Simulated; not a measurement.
The numbers below are computed, except where a source is named.
Kinetic energies: the exact non-interacting value of the Kohn-Sham orbitals and orbital-free approximations, in hartree. Species: Ne3+ [He] 2s2 2p3; Ga3+ [Ar] 3d10; N3+ [He] 2s2. Code: a radial shooting solver on a logarithmic mesh with Libxc functionals. Model: non-relativistic Kohn-Sham, LDA (Slater exchange, Perdew-Wang correlation), spin-polarised, spherical densities, point nucleus. Every spin shell is full or empty, so the densities are truly spherical. Functionals are evaluated on that one density, not self-consistently.

functional         Ne3+     Ga3+      N3+
exact           123.207  1917.82  50.5257
Thomas-Fermi     112.56   1797.5   45.160
TF + vW          205.48   2733.2   90.538
TF + vW/9        122.89   1901.5   50.202
TF + vW/5        131.15   1984.7   54.236
revAPBEK         124.12   1922.2   50.624
Thakkar          123.32   1907.2   50.317
LKT              173.96   2360.1   76.293
PG1              165.89   2268.1   72.631
DePristo-Kress   122.56   1914.2   49.541
Ernzerhof        124.52   1908.9   51.193

Cost: 3 timed runs behind this took 0.12 to 0.24 s of wall time each, on one thread (processor not recorded).
